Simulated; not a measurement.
Task: The polonium ion Po5+ is in [Xe] 4f14 5d10 6s1. Calculated with a radial shooting solver on a logarithmic mesh with Libxc functionals: scalar-relativistic Kohn-Sham, LDA (Slater exchange, Perdew-Wang correlation), spin-polarised, spherical densities, finite nucleus; Fermi nuclear charge, rms radius of each element as measured or else 0.836 A^(1/3) + 0.57 fm. Open shells are filled with parallel spins first. One electron is removed from 5p, 5s, 6s, 5d in turn, with full relaxation. Which removal costs least, and what does each cost?

Result: 6s 72.364 eV; 5d 95.860 eV; 5p 170.95 eV; 5s 237.67 eV. The 6s electron leaves first.

Timing: 5 timed runs behind this took 0.34 to 0.35 s of wall time each (median 0.35 s), on one thread (processor not recorded).
